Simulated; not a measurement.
A set of 12 reactions (hydrogenolysis), with CCSD(T)/CBS values in kJ/mol:

| reaction | ΔE |
| --- | --- |
| `BC(N)=O` + H₂ → `NC=O` + BH₃ | -0.4 |
| `[F][Al]([SH])[Br]` + H₂ → `[F][AlH][Br]` + H₂S | 91.8 |
| `C=C[SiH2][SiH](O)O` + H₂ → `C=C[SiH3]` + `O[SiH2]O` | -31.1 |
| `C[SiH2][GeH2][CH3]` + H₂ → `[CH3][GeH3]` + `C[SiH3]` | -4.6 |
| `CC(=S)CF` + H₂ → `CC=S` + `CF` | -34.4 |
| `[GeH3][N]1C=C1` + H₂ → GeH₄ + `C1=CN1` | -33.7 |
| `CC(Br)(Br)Br` + H₂ → `BrC(Br)Br` + CH₄ | -48.1 |
| `CCCCCC` + H₂ → `CCCCC` + CH₄ | -69.7 |
| `C=CCCF` + H₂ → `CCF` + `C=C` | -50.7 |
| `[SiH3]C1CC1` + H₂ → `C1CC1` + SiH₄ | -17.9 |
| `CC#C[O][GeH3]` + H₂ → `C#CC` + `[OH][GeH3]` | -110.7 |
| `CO[Si](N)(F)F` + H₂ → `N[SiH](F)F` + CH₃OH | 100.4 |

Program: an electronic-structure code. Geometries: PBE0-D4/def2-TZVP. ΔE: electronic, gas phase. CBS: MP2 limit from def2 TZ/QZ plus the TZ coupled-cluster correction, frozen cores. This one scheme is used for every species. DFT in def2-TZVPP. B3LYP here is the variant with VWN-RPA as its local correlation; programs differ in this. For Br, Ge outer-core shells are correlated without core-valence functions, which leaves a few kJ/mol of doubt a bond. Scalar relativity is left out up to krypton. One conformer a species, not always the lowest. Close contacts that the SMILES don't draw, and that count in the energies: O···B 1.68 Å in `BC(N)=O`.

**Question.** Give the mean, mean absolute and largest difference (level minus CCSD(T)/CBS, kJ/mol) for: PBE-D4, r2SCAN-D4, PBE0-D4, B3LYP-D4, PBE, r2SCAN, B3LYP, HF/def2-TZVPP, MP2/def2-TZVPP, SCS-MP2/def2-TZVPP, HF/def2-QZVPP, MP2/def2-QZVPP, HF/CBS(def2), MP2/CBS(def2). (Best estimate.)

**Answer.** Computed: 
| level | mean | mean absolute | largest |
| --- | --- | --- | --- |
| PBE-D4 | 5.8 | 8.3 | 22.9 |
| r2SCAN-D4 | 4.1 | 5.8 | 15.5 |
| PBE0-D4 | 1.4 | 5.9 | 15.9 |
| B3LYP-D4 | -0.9 | 4.2 | 15.1 |
| PBE | -1.0 | 8.7 | 18.2 |
| r2SCAN | 2.2 | 5.3 | 13.9 |
| B3LYP | -11.9 | 13.0 | -24.2 |
| HF/def2-TZVPP | -26.9 | 26.9 | -51.9 |
| MP2/def2-TZVPP | 3.9 | 4.4 | 7.8 |
| SCS-MP2/def2-TZVPP | -2.8 | 3.7 | -10.6 |
| HF/def2-QZVPP | -27.2 | 27.2 | -52.5 |
| MP2/def2-QZVPP | 4.7 | 5.0 | 9.1 |
| HF/CBS(def2) | -27.3 | 27.3 | -52.5 |
| MP2/CBS(def2) | 5.5 | 5.6 | 10.2 |

The largest T1 diagnostic in the set is 0.016, for `BC(N)=O` (customary mark 0.02).

CCSD(T)/CBS is a level of theory with its own doubt, and the functionals carry their triple-zeta basis error, so these figures describe this set and don't rank the functionals.

Wall times of runs on species here (2 to 20 atoms): PBE0-D4/def2-TZVPP single point (36 runs), 0.05 to 30 s each on 2 to 4 threads, plus one NVIDIA H100 GPU for 4 of the runs; r2SCAN-D4/def2-TZVPP single point (36 runs), 0.2 to 26 s each on 2 to 4 threads, plus one NVIDIA H100 GPU for 4 of the runs; PBE0-D4/def2-TZVP relaxation (36 runs), 0.15 s to 6.1 min each on 2 to 4 threads, plus one NVIDIA H100 GPU for 5 of the runs; PBE0-D4/def2-TZVP vibrational analysis (30 runs), 0.15 s to 3.2 min each on 2 to 4 threads, plus one NVIDIA H100 GPU for one of the runs. They ran on various AMD EPYC, Arm Neoverse and Intel Xeon processors (where recorded). Some hosts and some GPUs were shared, and the program was a development build.
